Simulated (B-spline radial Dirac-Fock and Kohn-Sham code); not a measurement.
## The free polonium atom: differential elastic cross section for electrons at 7.62 keV

These are calculated numbers from an atomic code on a B-spline grid; the model is relativistic (Dirac) partial waves in the static field of the Dirac-Fock atom with Furness-McCarthy exchange, without polarisation or absorption potentials.

| θ (°) | dσ/dΩ (Å²/sr) | Sherman function |
| --- | --- | --- |
| 0 | 99.9 | 0.000 |
| 0.5 | 95.0 | 0.000 |
| 1 | 82.4 | 0.000 |
| 2 | 50.5 | 0.000 |
| 4 | 14.9 | 0.000 |
| 8 | 2.33 | -0.001 |
| 12 | 0.708 | 0.000 |
| 16 | 0.313 | 0.003 |
| 24 | 0.0953 | 0.012 |
| 32 | 0.0435 | 0.006 |
| 45 | 0.0179 | -0.046 |
| 60 | 0.00928 | -0.032 |
| 75 | 0.00549 | 0.115 |
| 90 | 0.00321 | 0.222 |
| 105 | 0.00215 | 0.036 |
| 120 | 0.00251 | -0.262 |
| 135 | 0.00408 | -0.258 |
| 150 | 0.00620 | -0.160 |
| 165 | 0.00798 | -0.073 |
| 180 | 0.00867 | 0.000 |

The total elastic cross section is 1.15 Å², the first transport cross section 0.0717 Å² and the second, weighted with (3/2) sin²θ, 0.102 Å². The mean deflection is ⟨1 − cos θ⟩ = 0.0624, and 2.0 % of the collisions scatter beyond 90°.

On this grid of angles the cross section has a minimum near 105°.
